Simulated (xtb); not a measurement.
Br2Zn, singlet, at a GFN2-xTB geometry (such geometries of metal compounds can be far from the true shape), atoms displaced at random by about 0.1 Å a coordinate.

Here is a job for xtb.
```
$ xtb mol.xyz --gfn 2 --opt --json

# file mol.xyz
3

Zn    -0.03120755    -0.00402069    -0.14061826
Br    -0.15385351     1.80373496    -1.47455176
Br     0.23099851    -1.87885852     1.49592838
```

Question: What does this run give for the total energy at the end of the optimisation and the HOMO-LUMO gap?

Answer: 
total energy at the end of the optimisation: -8.7987 Eh
HOMO-LUMO gap: 4.84 eV
